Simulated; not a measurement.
Relaxation: AsN

input.yaml:

```yaml
crystal:
  lattice:
    - [0.0, 2.463115, 2.463115]
    - [2.463115, 0.0, 2.463115]
    - [2.463115, 2.463115, 0.0]
  atoms:
    - { symbol: "N", position: [0.0, 0.0, 0.0] }
    - { symbol: As, position: [0.5, 0.5, 0.5] }
  symmetry: { tolerance: 0.0003 }
kpoints:
  mp_grid: { grid: [9, 9, 9], shift: [0, 0, 0] }
magnetization:
  noncollinear: true
  spin_orbit: true
scf:
  occupations: { method: cold, width: 0.0559 }
  lower_state_search: "off"
hamiltonian:
  pseudopotentials: { kind: paw_fr }
  xc: r2scan
basis:
  ecutwfc: 500
  fft_grid_basis: typed
relax:
  max_steps: 60
  f_tol: 0.03
output:
  forces: true
  stress: true
  eigenvalues: true
  bader: true
  populations: true
  elf: true
  write_potential: true
  volumetric_format: npy
  dos:
    e_range: [-12, 8]
    de: 0.05
    projected: { site_lists: { As: [As], "N": ["N"] } }
    method: { smearing: { sigma: 0.1, scheme: gaussian } }
checkpoint:
  read: saved_state
```

The command:

```bash
dft run input.yaml --threads 2 --pin off --max-ram 2560MiB --backend cpu --events-out ev --progress --plain --runs-dir out
```

The saved state is a converged single point of the same cell.

Output (shortened):

```
Warning: output.stress: scf.convergence.dr2_threshold = 1e-7 eV (the SCF's general default) is looser than the 2e-10 eV advised for a printed stress (1e-10 eV for each atom of the cell: 2). W […]
Warning: RAYON_NUM_THREADS=2 ignored (pool sized by the plan → 2); use --threads N
Pseudopotentials: kind: paw_fr
Pseudopotential: N, paw_fr, valence charge 5, recommended cutoff 500 eV (meta_gga), N.paw#standard-fr
Pseudopotential: As, paw_fr, valence charge 15, recommended cutoff 500 eV (meta_gga), As.paw#standard-fr
Functional definition: r2SCAN
  exchange = r2scan_x(k0 = k0, k1 = k1, a1 = a1)
  correlation = r2scan_c
non-collinear run that drives no moment, with spin-orbit: no starting moment large enough to seed its density (crystal.atoms[].spin), no starting occupations that ask for one, no magnetisatio […]
Crystal: 2 atoms, lattice volume = 29.887 Å³
Basis set: ecut = 500 eV, 749 PW (Γ), exchange–correlation on 108×108×108 points (64 copies of the dense FFT grid, shifted against one another)
Bands: 28, of which v1, the nominal top of the filled ones, is band 20 counted from 1 (19 counted from 0)
[… 11 lines left out …]
Initial density: read from a saved state, or passed on in memory by an earlier SCF of this step, an earlier step, the calling program or the single point that the run made first
Functional: x = r2scan, c = r2scan; τ floored in thin density (d = 2e-4 eV/Å³)
SCF iter   1: F=—  HF=-5243.542694 eV  Δρ=3.27e-3  dr2=1.76e-3  dr2_τ=6.29e-4  dr2_m=0.00e0 (ungated)  |M|=0.00e0 ∫|m|=0.00e0 μB
SCF iter   2: F=—  HF=-5243.547708 eV  S|Δr|=   8.24e-3  Δρ=2.28e-3  dr2=3.37e-4  dr2_τ=4.61e-5  dr2_m=0.00e0 (ungated)  |M|=0.00e0 ∫|m|=0.00e0 μB
SCF iter   3: F=—  HF=-5243.551106 eV  S|Δr|=   7.47e-3  Δρ=1.55e-3  dr2=9.80e-5  dr2_τ=6.88e-6  dr2_m=0.00e0 (ungated)  |M|=0.00e0 ∫|m|=0.00e0 μB
SCF iter   4: F=—  HF=-5243.551317 eV  S|Δr|=   2.95e-4  Δρ=5.90e-4  dr2=1.38e-5  dr2_τ=1.35e-6  dr2_m=0.00e0 (ungated)  |M|=0.00e0 ∫|m|=0.00e0 μB
SCF iter   5: F=—  HF=-5243.551652 eV  S|Δr|=   6.77e-4  Δρ=9.88e-5  dr2=4.59e-7  dr2_τ=3.84e-8  dr2_m=0.00e0 (ungated)  |M|=0.00e0 ∫|m|=0.00e0 μB
SCF iter   6: F=—  HF=-5243.551741 eV  S|Δr|=   2.08e-4  Δρ=1.09e-5  dr2=7.11e-9  dr2_τ=6.25e-10  dr2_m=0.00e0 (ungated)  |M|=0.00e0 ∫|m|=0.00e0 μB
SCF iter   7: F=-5243.551741 eV  HF=-5243.551741 eV  S|Δr|=   1.22e-6  Δρ=8.52e-7  dr2=1.38e-10  dr2_τ=4.19e-12  dr2_m=0.00e0 (ungated)  |M|=0.00e0 ∫|m|=0.00e0 μB
SCF iter   8: F=—  HF=-5243.563996 eV  Δρ=7.32e-5  dr2=9.80e-7  dr2_τ=3.05e-8  dr2_m=0.00e0 (ungated)  |M|=0.00e0 ∫|m|=0.00e0 μB
SCF iter   9: F=—  HF=-5243.563998 eV  S|Δr|=   3.13e-7  Δρ=1.43e-4  dr2=7.67e-6  dr2_τ=1.62e-7  dr2_m=0.00e0 (ungated)  |M|=0.00e0 ∫|m|=0.00e0 μB  recentre
SCF iter  10: F=-5243.563996 eV  HF=-5243.563996 eV  S|Δr|=   2.22e-7  Δρ=7.39e-6  dr2=9.64e-9  dr2_τ=2.11e-10  dr2_m=0.00e0 (ungated)  |M|=0.00e0 ∫|m|=0.00e0 μB
relax step   1: F+E_penalty+E_count = -5243.563997 eV  Δ(F+E_penalty+E_count) = +0.000e0 eV  max|allowed force component| = 7.889e-30 eV/Å  Δτ_max = 0.0000 Å  (10 SCF iters, accepted)
SCF 2 converged in 7 iterations: F = -5243.563996 eV  dr2 = 3.80e-8
SCF converged after 7 iterations
Stability not checked: this state was not tested for a lower state beside it, because cold or Methfessel-Paxton smearing, or corrected tetrahedra, fill the levels in a way that the test cannot read (fill_not_monotonic; […]
Magnetization: |M| = 0.0000 μB,  M = (+0.0000, +0.0000, +0.0000) μB
Absolute magnetization: 0.0000 μB (∫|m|)
  site 0: m = (+0.0000, +0.0000, +0.0000) μB, |m| = 0.0000 μB  (R = 1.02 Å)
  site 1: m = (+0.0000, +0.0000, +0.0000) μB, |m| = 0.0000 μB  (R = 1.02 Å)
Free energy (F): -5243.563996 eV
F+E_penalty+E_count: -5243.563997 eV  (lagrangian_ev)
Harris-Foulkes:  -5243.563996 eV  (|F-HF|=1.20e-8)
Internal energy: -5243.563996 eV  (E = F + TS)
E sigma→0 (E₀):  -5243.563996 eV
Fermi energy:    9.312134 eV
Smearing:        width narrowed from 0.0559 eV (input) to 0.0290 eV after iteration 4, whose occupations did not sum to the number of electrons (Fermi level in a gap)
--- Per-component energies (eV) ---
  E_band       = -260.010754
  E_kinetic    = 219.663155
  E_local      = -1739.838101  (includes V_loc(G=0)·N_el)
  E_nonlocal   = -624.758024
  E_hartree    = 917.188730
  E_xc         = -129.613549
  E_vxc        = -163.920671  (∫ρ·V_xc dr)
  E_paw        = -1970.608183  (= ΣΔE_a)
  E_vpaw       = 204.839795  (= ΣTr[D̂ρ^β])
  E_aug_tail   = 0.000012  (compensation charges beyond the density's cutoff)
  E_vtau       = 9.622387  (kinetic-family band-sum trace: ∫τ·v_τ [+ j·A + Jᵃ·Aᵃ] dr)
  E_ewald      = -1914.127252
  E_core_change = -1.470785  (= ΣΔE_core)
  E_smearing   = 0.000000  (= −TS)
  E_count      = -0.000001  (occupations off the electron count; not in F)
  Σ components = -5243.563996   (vs F -5243.563996, Δ=0.00e0)
--- Forces (eV/Å), atoms counted from 1 ---
  atom   1  N      0.000000    -0.000000     0.000000
  atom   2  As     0.000000    -0.000000     0.000000
  max |Σ_I F_I| component: 3.02e-29 eV/Å
--- Stress (GPa, compression-positive) ---
      -24.169728      -0.000000       0.000000
        0.000000     -24.169728       0.000000
        0.000000      -0.000000     -24.169728
  P = ⅓ Tr σ = -24.1697 GPa (-241.697 kbar)
--- Relaxed structure (1 steps of the walk, 1 accepted, 0 SCFs on fresh bases) ---
  F+E_penalty+E_count = -5243.563997 eV   max|allowed force component| = 7.889e-30 eV/Å
  atoms:
    - { symbol: N, position: [0.0, 0.0, 0.0] }
    - { symbol: As, position: [0.5, 0.5, 0.5] }
--- Löwdin populations: 2 sites ---
  site symbol       q [e]
     0      N      5.7152
     1     As     14.2203
  spilling = 0.003225 (of n_electrons = 20.000000)
--- Bader charges: 2 sites ---
  site symbol  charge [e]  shift [e]  m_x [muB]  m_y [muB]  m_z [muB]
     0      N     -1.0680     0.0011     0.0000     0.0000     0.0000
     1     As      1.0680     0.0011     0.0000     0.0000     0.0000
  estimated error of the sums over rays = 2.7e-4 e
```

Before:

The structure is cubic, space group Fm-3m (No. 225). Conventional cell: a = 4.926 Å, b = 4.926 Å, c = 4.926 Å, α = 90.00°, β = 90.00°, γ = 90.00°. N on site a has 6 As at 2.46 Å as nearest neighbours. As on site b has 6 N at 2.46 Å as nearest neighbours.

The relaxed structure.

It takes space group Fm-3m (No. 225, cubic). Conventional cell: a = 4.926 Å, b = 4.926 Å, c = 4.926 Å, α = 90.00°, β = 90.00°, γ = 90.00°. Around N on site a lie 6 As at 2.46 Å. Around As on site b lie 6 N at 2.46 Å.

```
Free energy lowered by : 0.0 meV/atom
Final pressure         : -24.17 GPa
SCF cycles on the path : 1
```

Caveats: the SCF threshold is loose for a stress.

The run took 26 s of wall time on 2 CPU thread(s) of a shared host, from a saved density.
